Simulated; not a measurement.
Problem. Spin polarisation of the 4f12 shell in neutral erbium. Start: [Xe] 4f(up 6, down 6) 6s2; electrons of 4f are moved from spin down to spin up, other shells keep equal spins. All-electron calculation, scalar-relativistic Kohn-Sham, PBE, spin-polarised, spherical densities, finite nucleus; Fermi nuclear charge, rms radius of each element as measured or else 0.836 A^(1/3) + 0.57 fm. Program: a radial shooting solver on a logarithmic mesh with Libxc functionals. Estimate the energy gained and the exchange splitting at a moment of 2 Bohr magnetons.

Solution. At moment 2 the spin-polarisation energy is -0.755 eV and the 4f exchange splitting 1.509 eV, that is 0.754 eV per Bohr magneton; E = -I m^2/4 would give I = 0.755 eV.

Timing: of two timed runs behind this, the shorter took 0.32 s of wall time and the longer 0.53 s, on one thread (processor not recorded).
